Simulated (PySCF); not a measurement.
**Polarisability and C₆ of Cf⁷³⁺ (californium, charge +73)**

[Ar] 3d7, high-spin 4F determinant. All numbers are calculated (PySCF 2.14, scalar relativity by spin-free X2C-1e, in an uncontracted even-tempered set (17 s from 24 bohr⁻², ratio 2.5; 13 p from 31 bohr⁻², ratio 2.5; 7 d from 31 bohr⁻², ratio 2.5; 4 f from 120 bohr⁻², ratio 2.7; 3 g from 180 bohr⁻², ratio 2.7)). Coupled (time-dependent) response in atomic units; α is the mean over directions.

| method | mean α (bohr³) | C₆ (like pair) | S(−4) |
| --- | --- | --- | --- |
| UHF | 0.0005320 | 2.268e-05 | 1.748e-07 |
| PBE0 | 0.0005328 | 2.269e-05 | 1.778e-07 |

S(−4) is the Cauchy moment in α(ω) = α(0) + S(−4) ω² + …

Spin-orbit coupling is absent.

α(iu) at PBE0:

```tsv
u (hartree)	α(iu) (bohr³)
0	0.0005328
10.0	0.0005161
20.0	0.0004761
40.0	0.0003905
60.0	0.0003315
80.0	0.0002925
100	0.0002636
150	0.0002103
200	0.0001702
300	0.0001142
500	5.827e-05
```

A single London oscillator, α(iu) = α/(1 + u²/ω²), gives C₆ = (3/4) ω α². Matching the computed C₆ needs ω = 4 × 2.269e-05 / (3 × 0.0005328²) = 107 hartree.

For an ion, C₆ is the dispersion term alone; charge-induced terms of lower order in 1/R come first.

Spin-orbit coupling is strong in this species (close to jj coupling), so the high-spin LS determinant is a model state, not a physical level.
